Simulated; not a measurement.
Harmonic frequencies (cm⁻¹) at PBE0-D4/def2-TZVP from the program: 63, 85, 180, 289, 427, 482, 580, 698, 713, 764, 833, 930, 952, 1096, 1144, 1353, 1860, 2255, 2266, 3302, 3363.

Each molecule was computed in one conformer, which needn't be the lowest.

(1) Which molecule is it?
A. `ClC1CBO1`
B. `N[BH][GeH3]`
C. `FC1([TeH])CO1`
D. `Br[SiH2]C1=CN1`

Results:

(1) D.

Wall-clock times of runs on species here: PBE0-D4/def2-TZVP vibrational analysis (4 runs), 37 s to 3.1 min each. They ran on 2 to 4 threads of various AMD EPYC and Arm Neoverse processors. Shared hosts; development build.
